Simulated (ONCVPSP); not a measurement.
## Building the ONCV potential for At (Z = 85) (BLYP, scalar-relativistic).

- Element: At (Z = 85)
- Generator: ONCVPSP 4.0.1
- Type: optimised norm-conserving Vanderbilt (ONCV)
- Functional: BLYP
- Relativity: scalar-relativistic
- Frozen core: [Xe] 4f14
- Valence charge: 17
- Reference configuration: 5d10 6s2 6p5
- Partial waves: 6s: rc 1.70 bohr, ncon 4, nbas 8, qcut 3.2 1/bohr, 2 projectors, debl 2.1 Ha; 6p: rc 2.35 bohr, ncon 3, nbas 7, qcut 3.5 1/bohr, 2 projectors, debl 3.5 Ha; 5d: rc 1.85 bohr, ncon 5, nbas 9, qcut 9.7 1/bohr, 2 projectors, debl 2.1 Ha
- Local potential: polynomial inside 1.55 bohr (lpopt 5, dvloc0 1 Ha)
- Core correction: polynomial model core, fcfact 0.65

All-electron outer shells of the reference configuration (BLYP, scalar-relativistic, ld1.x):

| shell | level (eV) | outermost node (bohr) | outermost maximum (bohr) |
| --- | --- | --- | --- |
| 5s | -186.35 | 0.43 | 0.74 |
| 5p | -116.59 | 0.46 | 0.81 |
| 5d | -39.39 | 0.49 | 0.97 |
| 6s | -19.25 | 0.93 | 1.70 |
| 6p | -6.51 | 1.07 | 2.16 |

Results:

```json
{
  "Cutoffs needed": "30 Ha and 55 Ha (the cutoffs (Ha) at which the residual kinetic energy of the hardest occupied pseudo-wave falls to 1 and 0.1 mHa per electron)",
  "Ghost test": "no bound ghost flagged; GHOST(+) flagged for s at 9.5 eV, p at 98.3 eV",
  "Largest excitation error": "-100 meV (all-electron minus pseudo) for 5d10 6s2 6p1, out of 4 test configurations",
  "rms error of d²Exc/dni dnj": "4.20 mHa without and 0.61 mHa with the model core"
}
```

Generation and tests took about 5.8 s on one core of a shared server CPU.
